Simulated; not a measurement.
`C=[CH][Zn][CH]=C` + `N[SiH3]` → `C=CN[SiH3]` + `C=[CH][ZnH]`  (substitution at a C–Zn bond)

Computed with an electronic-structure code on PBE0-D4/def2-TZVP structures; ΔE is electronic, products minus reactants. CCSD(T)/CBS is the MP2 limit (def2-TZVPP, def2-QZVPP) plus CCSD(T) − MP2 in def2-TZVPP, frozen cores. This one scheme is used for every species. Scalar relativity is left out up to krypton. Each species was taken in one conformer, which may not be the lowest.

```tsv
species	SCS-MP2/def2-TZVPP energy (Eh)
`C=[CH][Zn][CH]=C`	-1933.85528
`N[SiH3]`	-346.71306
`C=CN[SiH3]`	-423.92644
`C=[CH][ZnH]`	-1856.63112
```

Problem. Work out ΔE.

Solution. ΔE = (-423.92644) + (-1856.63112) − (-1933.85528) − (-346.71306) = 0.01078 Eh = +28.3 kJ/mol. CCSD(T)/CBS gives +28.7 kJ/mol.

Problem. What do rigid-rotor, harmonic-oscillator terms from PBE0-D4/def2-TZVP frequencies (298.15 K, 1 bar) make of the CCSD(T)/CBS value? (Best estimate.)

Solution. The program gave: ΔZPE = -3.9 kJ/mol, ΔH = +22.3 kJ/mol, ΔS = -16 J/(mol·K), ΔG = +27.0 kJ/mol. Modes under 50 cm⁻¹ make the entropy rough.

Largest T1 diagnostic among the species: 0.015.

Leaving LDA and LC-ωPBE aside and taking each functional with its dispersion term where it has one, the values, not all of them listed here, spread over 14.1 kJ/mol, from B97M-V to B2PLYP. LDA lies −13.4 kJ/mol from PBE without D4. In def2-TZVPP, CCSD(T) changes the Hartree–Fock value by +10.4 kJ/mol (the triples alone add +0.8 kJ/mol) and MP2 by +13.7 kJ/mol.

Wall-clock times of runs on species here (7 to 11 atoms): LC-wPBE/def2-TZVPP single point (4 runs), 0.7 to 3.2 s each on 2 to 4 threads; PBE0-D4/def2-TZVP vibrational analysis (4 runs), 15 s to 3.4 min each on 2 to 4 threads, plus one NVIDIA H100 GPU for one of the runs. They ran on various AMD EPYC and Arm Neoverse processors. The hosts and some GPUs were shared, so the times are rough. The program was a development build.
